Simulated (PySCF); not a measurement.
PySCF input:

```python
from pyscf import gto, scf, dft

mol = gto.M(
    atom='''
    Te    0.01908105    0.00367800    0.38463732
    I     1.41345611   -2.54479339   -0.23495626
    I    -1.43217714    2.54118478   -0.14242375
    ''',
    basis='def2-tzvpd',
    ecp='def2-tzvp',
    charge=-1,
    spin=1,
    verbose=4,
)

mf = dft.UKS(mol, xc='tpssh').density_fit(auxbasis='def2-universal-jkfit')
mf.grids.level = 3
mf.conv_tol = 1e-9
mf.max_cycle = 100
mf.max_memory = 1500
mf.kernel()
if not mf.converged:
    mf = mf.newton()
    mf.kernel(mf.make_rdm1())
for _ in range(2):
    mo, _, stable, _ = mf.stability(return_status=True)
    if stable:
        break
    mf.kernel(mf.make_rdm1(mo, mf.mo_occ))
mf.analyze()
```

**Question.** What final total energy does it print?

**Answer.** -863.33079 Eh (TPSSh/def2-TZVPD).
